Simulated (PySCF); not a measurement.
Structure problem from calculated spectra and properties.

Formula: C5H14SSi.

| Quantity | Value |
| --- | --- |
| NMR, other nuclei | isotropic shieldings of nuclei other than C and H, by class: 419 (1 Si), 521 (1 S) ppm [GIAO PBE0/pcSseg-1] |
| 1H NMR | chemical shifts (computed TMS as zero) by class: 3.84 (3 H), 2.63 (2 H), 2.38 (2 H), 1.44 (2 H), 1.27 (3 H), 1.07 (2 H) ppm [GIAO PBE0/pcSseg-1] |
| Rotational structure | rotational constants A, B, C: 3.167, 0.706, 0.672 GHz [GFN2-xTB] |
| 13C NMR | chemical shifts (computed TMS as zero) by class: 36.5 (1 C), 26.3 (1 C), 24.3 (1 C), 15.3 (1 C), 7.5 (1 C) ppm [GIAO PBE0/pcSseg-1] |
| Dipole | 1.48 D [PBE0/pcSseg-1] |

Gas-phase values; electronic properties from PySCF, density fitting. Levels stand in brackets. One conformer (not necessarily the lowest) at the GFN2-xTB geometry, without solvent, vibrations or thermal averaging. Each NMR value is the plain mean over a class of atoms that symmetry, rotation or inversion makes alike.

Problem. Propose a structure and show how it fits.

Solution. Numbering: `[CH3:1][CH2:2][S:3][CH2:4][CH2:5][CH2:6][SiH3:7]`. Its formula, C5H14SSi, gives 0 degrees of unsaturation, so no ring and no π bond. 5 carbons fall into 5 classes; from least to most shielded: sp3 carbon bound to sulfur [C4] (36.5 ppm), sp3 carbon bound to sulfur [C2] (26.3 ppm), chain CH2 carbon [C5] (24.3 ppm), methyl carbon [C1] (15.3 ppm), sp3 carbon bound to silicon [C6] (7.5 ppm). Hydrogen classes from least to most shielded: 3 H on an SiH3 silicon, Si7 (3.84 ppm), 2 H on an sp3 carbon bound to sulfur, C4 (2.63 ppm, a mean of values up to 1.3 ppm apart in this geometry), 2 H on an sp3 carbon bound to sulfur, C2 (2.38 ppm, a mean of values up to 0.7 ppm apart in this geometry), 2 H on a chain CH2 carbon, C5 (1.44 ppm), 3 H on a methyl carbon, C1 (1.27 ppm), 2 H on an sp3 carbon bound to silicon, C6 (1.07 ppm, a mean of values up to 1.8 ppm apart in this geometry). The other shieldings belong to: 419 ppm, SiH3 silicon [Si7]; 521 ppm, sulfide sulfur [S3]. The optimised geometry has point group C1 and is an asymmetric top. Structure: `S(CC)CCC[SiH3]`. Computed isomers that give other values at the same levels: `CC[SiH](CC)SC` (13C chemical shifts (computed TMS as zero) by class: 12.5 (1 C), 9.8 (2 C), 9.1 (2 C) ppm); `CC[C@H](C[SiH3])SC` (13C chemical shifts (computed TMS as zero) by class: 52.0 (1 C), 27.4 (1 C), 19.0 (1 C), 15.6 (1 C), 10.0 (1 C) ppm); `C[SiH2]C[C@H](C)CS` (13C chemical shifts (computed TMS as zero) by class: 42.9 (1 C), 39.2 (1 C), 22.5 (1 C), 20.1 (1 C), -9.3 (1 C) ppm). The assignments are read from this structure; whether some other isomer fits the data as well wasn't checked.

Conformer computed: `[CH3:1][CH2:2][S:3][CH2:4][CH2:5][CH2:6][SiH3:7]`: C1–C2–S3–C4 65°, C2–S3–C4–C5 65°, S3–C4–C5–C6 61°, C4–C5–C6–Si7 -176°.

Cost: 4 timed runs behind this (PBE0/pcSseg-1 NMR shielding; inputs of 21 atoms) needed 29 s to 1.9 min of wall time each, on one thread of various Arm Neoverse and Intel Xeon processors. The hosts were shared, so the times are rough.
